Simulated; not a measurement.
C₁₀H₈Cl₄MnN₂, that is [MnCl4(bpy)]- with one electron fewer. The state is a doublet with charge 0. Geometry PBE-D4/def2-SVP; atoms count from 1.

```
atom   x (Å)   y (Å)   z (Å)
 Mn1  -0.981   0.894  -1.793
 Cl2   0.138   2.712  -1.095
 Cl3  -1.824  -1.172  -1.994
  N4  -1.309   0.596   0.232
  C5  -2.408   1.000   0.886
  C6  -2.566   0.791   2.261
  C7  -1.547   0.144   2.971
  C8  -0.405  -0.276   2.279
  C9  -0.309  -0.037   0.898
 C10   0.841  -0.438   0.070
 C11   1.969  -1.114   0.563
 C12   3.004  -1.453  -0.315
 C13   2.884  -1.108  -1.667
 C14   1.734  -0.434  -2.094
 N15   0.748  -0.110  -1.245
 H16  -3.164   1.504   0.262
 H17  -3.483   1.138   2.759
 H18  -1.637  -0.033   4.052
 H19   0.410  -0.786   2.809
 H20   2.035  -1.374   1.628
 H21   3.894  -1.983   0.055
 H22   3.669  -1.355  -2.396
 H23   1.569  -0.127  -3.140
Cl24  -0.368   1.085  -3.896
Cl25  -2.894   1.935  -2.091
```

Single mean-field runs in def2-TZVP are fitted with def2-universal-jkfit. The relaxed charge 0 doublet is spin-contaminated (final ⟨S²⟩ up to 1.78, 0.75 for a pure state).

(1) Estimate the Mulliken populations from the PBE0/def2-TZVP orbitals of the program.

(2) Where does the spin sit?

(3) And the Mayer bond orders between heavy atoms (over 0.3)?

## Answers

(1) 
```tsv
atom	charge (e)	spin (α − β)	d electrons
Mn1	0.17	1.18	5.35
Cl2	-0.29	-0.08	–
Cl3	-0.29	-0.08	–
N4	0.08	-0.03	–
C5	-0.05	0.01	–
C6	-0.10	0.00	–
C7	-0.09	0.00	–
C8	-0.19	0.00	–
C9	0.23	0.01	–
C10	0.22	0.00	–
C11	-0.19	0.00	–
C12	-0.10	0.00	–
C13	-0.09	0.00	–
C14	-0.05	0.01	–
N15	0.08	-0.03	–
H16	0.16	0.00	–
H17	0.15	0.00	–
H18	0.15	0.00	–
H19	0.13	0.00	–
H20	0.13	0.00	–
H21	0.15	0.00	–
H22	0.15	0.00	–
H23	0.16	0.00	–
Cl24	-0.27	0.09	–
Cl25	-0.26	-0.06	–
```
Mulliken values depend strongly on the basis.

(2) Summed by element: Mn 1.18, Cl -0.14, N -0.06, C 0.02, H 0.00, of 1 unpaired in all. Largest on single atoms: Mn1 1.18, Cl24 0.09, Cl2 -0.08.

(3) Mn1–Cl2 0.98 (2.25 Å); Mn1–Cl3 0.98 (2.24 Å); Mn1–N4 0.52 (2.07 Å); Mn1–N15 0.52 (2.07 Å); Mn1–Cl24 1.06 (2.20 Å); Mn1–Cl25 1.06 (2.20 Å); N4–C5 1.43 (1.34 Å); N4–C9 1.20 (1.36 Å); C5–C6 1.40 (1.40 Å); C6–C7 1.43 (1.40 Å); C7–C8 1.46 (1.40 Å); C8–C9 1.41 (1.40 Å); C9–C10 1.07 (1.47 Å); C10–C11 1.41 (1.40 Å); C10–N15 1.20 (1.36 Å); C11–C12 1.46 (1.40 Å); C12–C13 1.43 (1.40 Å); C13–C14 1.40 (1.40 Å); C14–N15 1.43 (1.34 Å).
